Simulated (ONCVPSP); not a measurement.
**Pseudopotentials across the periodic table**

Generated with ld1.x 7.5 (TM, RRKJ, ultrasoft, PAW), atompaw 4.2 or ONCVPSP 4.0.1. The cutoff is in Ry: for ld1.x and atompaw files where the sum of valence levels is converged to 10 mRy in a Bessel basis, for ONCV files where the hardest occupied wave has 1 mHa per electron of residual kinetic energy. The error is the largest all-electron minus pseudo excitation energy over each file’s own four to seven test configurations (ionisations up to +4, promotions, holes and added fractions of an electron), all of which were solved. The labels leave out finer settings (local radius, basis sizes, second energies), which also bear on the numbers. Spin-polarised tests are not counted. The rows are a selection from randomly drawn settings: files with unsolved tests, undetermined cutoffs or missed reference levels are left out.

A true bound ghost makes a file unfit for plane-wave use even where its test errors are small: the radial tests pick states by their node count and pass the ghost by.

```tsv
element	potential	cutoff (Ry)	largest error (meV)	bound ghosts
Sc	ONCV, LDA (Perdew-Wang 92), fully relativistic, rc 3.40/2.70/2.05 (spd), local smoothed, core correction yes, reference 3d1 4s2, qcut 2/3.3/7.7, projectors 2/2/3	43	+134	p3/2, p1/2
Mn	ONCV, LDA (Perdew-Zunger), scalar-relativistic, rc 1.35/1.45/1.30 (spd), local smoothed, core correction yes, reference 3s2 3p6 3d5 4s2, qcut 7.7/10.2/9.7, projectors 2/2/1	90	-5.6	none
Mo	ONCV, PBE, scalar-relativistic, rc 1.90/1.65/2.35 (spd), local smoothed, core correction yes, reference 4s2 4p6 4d5 5s1, qcut 6.1/10.2/5.3, projectors 2/2/2	56	+61	none
Yb	ONCV, LDA (Perdew-Wang 92), fully relativistic, rc 1.95/1.35/2.85 (spd), local smoothed, core correction yes, reference 5s2 5p6 5d1 6s1.5, qcut 8.2/5.1/6.6, projectors 3/1/2	142	+15	none
At	ONCV, PBE, scalar-relativistic, rc 1.80/2.00/1.35 (spd), local smoothed, core correction yes, reference 5d10 6s2 6p4.75, qcut 3.3/4/14.1, projectors 2/2/2	75	-14	s, p
```

Fill in the row for Bi: ONCV, PBE, fully relativistic, rc 1.35/1.55/1.20 (spd), local smoothed, core correction no, reference 5s2 5p6 5d10 6s1 6p4, qcut 10.1/10.2/8, projectors 2/2/2.

cutoff 74 Ry, largest error -4.3 meV, bound ghosts: none.

Time and hardware: 6 timed runs behind this took 2.9 to 15 s of wall time each (median 5.3 s), on one thread (processor not recorded). Launch command of the longest: `oncvpspr.x < Yb.dat > Yb.out`.
